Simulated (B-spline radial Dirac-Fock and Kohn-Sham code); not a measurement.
Binding energies of Lr⁹⁶⁺

System: the Lr⁹⁶⁺ ion, configuration 1s2 2s2 2p3; nuclear rms radius 5.9465 fm (A = 266).

Level of theory: Dirac-Fock energy differences between relaxed states, corrected for Breit and QED terms; an atomic code on a B-spline grid. Correlation and solid-state effects are left out. Energies are counted from the vacuum level.

All terms are in eV, carry their sign (relaxation lowers the binding energy) and add up to the binding energy; ⟨r⟩ is the mean radius of the orbital in the initial state.

```
 subshell  −ε (Koopmans)  relaxation    Breit  self-energy  vacuum polarisation  binding energy  ⟨r⟩ (bohr)
   K (1s)       167148.1      -20.53  -612.61      -556.68               166.47        166124.8       0.011
  L1 (2s)        41798.5       -2.12   -76.88      -104.74                30.77         41645.5       0.046
L2,3 (2p)        36422.3       -2.24   -73.99       -14.33                 1.79         36333.5       0.047
```

For the deepest level, K (1s), the Breit terms make up -0.369 % of the binding energy, QED -0.235 % and orbital relaxation -0.012 %.

Going to the tabulated ground configuration of the next ion removes an electron from L2,3 (2p), computed at 36333.5 eV. NIST lists 33900 ± 400 eV as the ionisation energy of this species (theoretical), -2433.49 eV from the computed value. Where a p, d or f shell is open in either ion the computed value averages over both j values and all terms, while the table refers to the lowest levels; that difference holds spin-orbit splitting (largest in heavy or highly charged ions), term energies where several electrons share open shells, and correlation, and it can reach 10 % or more.
